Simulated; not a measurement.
An input meant for Si₂₁H₃₀ (charge 0, singlet; with a point charge).

```yaml
crystal:
  periodic: [false, false, false]
  atoms:
    - {symbol: Si, position_ang: [1.289256, -3.965245, -1.559600]}
    - {symbol: Si, position_ang: [-1.761968, 1.616407, -3.446218]}
    - {symbol: Si, position_ang: [0.904619, -0.679314, -3.605780]}
    - {symbol: Si, position_ang: [-1.270514, -1.360009, -0.736017]}
    - {symbol: Si, position_ang: [-1.141143, 2.095468, 0.994660]}
    - {symbol: Si, position_ang: [0.521695, -1.362299, 1.036463]}
    - {symbol: Si, position_ang: [0.653812, 2.111362, -0.761022]}
    - {symbol: Si, position_ang: [-1.823132, -0.762873, 3.851693]}
    - {symbol: Si, position_ang: [1.052834, 1.544936, 3.724801]}
    - {symbol: Si, position_ang: [3.613903, -0.834006, -1.112783]}
    - {symbol: Si, position_ang: [-2.534247, 0.126236, -1.770589]}
    - {symbol: Si, position_ang: [-2.567049, 0.612190, 2.076356]}
    - {symbol: Si, position_ang: [-0.158495, -2.584004, -2.570583]}
    - {symbol: Si, position_ang: [-0.493474, -2.524138, 2.902539]}
    - {symbol: Si, position_ang: [2.226135, -2.804645, 0.159401]}
    - {symbol: Si, position_ang: [-0.607352, 0.469609, -5.024346]}
    - {symbol: Si, position_ang: [-0.508449, 3.200533, -2.373715]}
    - {symbol: Si, position_ang: [2.264821, 0.266974, -2.073701]}
    - {symbol: Si, position_ang: [-0.183969, 3.298233, 2.534675]}
    - {symbol: Si, position_ang: [1.744185, 0.102708, 2.110468]}
    - {symbol: Si, position_ang: [-0.152645, 0.433821, 5.162262]}
    - {symbol: H, position_ang: [2.406826, -4.601704, -2.569959]}
    - {symbol: H, position_ang: [0.643667, -5.073253, -1.022828]}
    - {symbol: H, position_ang: [-3.090366, 2.299107, -3.959341]}
    - {symbol: H, position_ang: [2.134451, -1.321448, -4.509689]}
    - {symbol: H, position_ang: [-2.187745, -2.444707, -0.175423]}
    - {symbol: H, position_ang: [-2.338404, 2.838602, 0.149824]}
    - {symbol: H, position_ang: [1.784895, 2.933297, -0.171640]}
    - {symbol: H, position_ang: [-2.924860, -1.369533, 4.540545]}
    - {symbol: H, position_ang: [2.107410, 2.201671, 4.542738]}
    - {symbol: H, position_ang: [4.145970, -1.533896, -2.162307]}
    - {symbol: H, position_ang: [4.598834, -0.314896, -0.004229]}
    - {symbol: H, position_ang: [-3.452769, -0.673642, -2.645150]}
    - {symbol: H, position_ang: [-3.729438, 0.643272, -0.916580]}
    - {symbol: H, position_ang: [-3.270683, -0.222495, 1.227267]}
    - {symbol: H, position_ang: [-3.218722, 1.567164, 2.828184]}
    - {symbol: H, position_ang: [-1.140115, -3.104273, -3.490719]}
    - {symbol: H, position_ang: [-1.277504, -3.691278, 2.271731]}
    - {symbol: H, position_ang: [0.458310, -3.142203, 3.666340]}
    - {symbol: H, position_ang: [3.082986, -3.433728, 1.219186]}
    - {symbol: H, position_ang: [-1.206508, -0.348121, -5.726352]}
    - {symbol: H, position_ang: [-0.040305, 1.195299, -5.911342]}
    - {symbol: H, position_ang: [0.652635, 3.851543, -3.690557]}
    - {symbol: H, position_ang: [-1.106678, 4.543889, -2.107028]}
    - {symbol: H, position_ang: [2.910102, 1.681304, -2.572617]}
    - {symbol: H, position_ang: [0.794421, 4.213541, 1.950725]}
    - {symbol: H, position_ang: [-1.083582, 3.810625, 3.534624]}
    - {symbol: H, position_ang: [2.674389, 0.899431, 1.175459]}
    - {symbol: H, position_ang: [2.511573, -0.702039, 2.906272]}
    - {symbol: H, position_ang: [-1.155946, 1.255922, 5.940987]}
    - {symbol: H, position_ang: [0.594527, -0.611615, 6.206682]}
basis:
  gaussian: {orbitals: def2-mTZVP, fitting: {mean_field: def2-universal-jkfit}, point_charges: [{charge: 2.00, position_ang: [7.226, -0.882, 0.300]}]}
hamiltonian: {xc: {name: BHLYP}}
relax: {f_tol: 0.001, max_steps: 3}
output: {forces: true}
```

```sh
$ dft run in.yaml --threads 2 --pin off --events-out ev --progress --plain --max-ram 20480MiB --backend cuda --devices 0, --max-vram 18GiB
```

Question: Predict how the program answers.

Answer: The SCF steps converged, but the relaxation ran out of steps. The relaxation is allowed too few steps for its threshold.
```
Functional definition: BHLYP
3228 factors; integrals over basis functions are off by at most 7.1e-1 eV
mean field evaluation 1: about -165908.7440 eV, gradient 3.2e1 eV
mean field evaluation 2: about -165910.0613 eV, gradient 3.0e1 eV
mean field evaluation 4: about -165913.8460 eV, gradient 2.7e0 eV
mean field evaluation 8: about -165913.8761 eV, gradient 2.6e-1 eV
mean field evaluation 16: about -165913.8764 eV, gradient 2.0e-4 eV
mean field -165913.87644706 eV, -6097.2224989650 hartree, gradient 7.8e-5 eV, S^2 0.000000; 0 other end points of the search recorded, 0 dependent functions left out
reference -165913.87690143 eV, -6097.2225156626 hartree; 162, 162 occupied and 390, 390 virtual orbitals, 3228 factors
relax step   1: F+E_penalty+E_count = -165913.87644706 eV  Δ(F+E_penalty+E_count) = +0.000e0 eV  max|allowed force component| = 8.811e0 eV/Å  Δτ_max = 0.0000 Å  (32 SCF iters, accepted)
3228 factors; integrals over basis functions are off by at most 6.5e-1 eV
mean field -165920.66941521 eV, -6097.4721359400 hartree, gradient 4.1e-5 eV, S^2 0.000000; 0 other end points of the search recorded, 0 dependent functions left out
reference -165920.66986837 eV, -6097.4721525932 hartree; 162, 162 occupied and 390, 390 virtual orbitals, 3228 factors
relax step   2: F+E_penalty+E_count = -165920.66941521 eV  Δ(F+E_penalty+E_count) = -6.793e0 eV  max|allowed force component| = 3.507e0 eV/Å  Δτ_max = 0.1947 Å  (33 SCF iters, accepted)
3228 factors; integrals over basis functions are off by at most 6.5e-1 eV
mean field -165923.23770050 eV, -6097.5665186835 hartree, gradient 2.5e-5 eV, S^2 0.000000; 0 other end points of the search recorded, 0 dependent functions left out
reference -165923.23815238 eV, -6097.5665352898 hartree; 162, 162 occupied and 390, 390 virtual orbitals, 3228 factors
relax step   3: F+E_penalty+E_count = -165923.23770050 eV  Δ(F+E_penalty+E_count) = -2.568e0 eV  max|allowed force component| = 2.097e0 eV/Å  Δτ_max = 0.1950 Å  (31 SCF iters, accepted)
Error: geometry relaxation did not converge after 3 steps: max|allowed force component| = 2.10e0 eV/Å (threshold 1.0e-3). Raise `relax.max_steps` over both its present limit and 3, loosen `relax.f_tol`, or start from a geometry closer to equilibrium. Where this run's directory can be resumed (`checkpoint.write`), a resume goes on for up to `relax.max_steps` more
```

Run time: the run behind this (51 atoms in its input) lasted 26 s of wall time on one NVIDIA H100 GPU, with 2 threads of AMD EPYC 7R13. The host and GPU were shared with other jobs. The program was a development build.
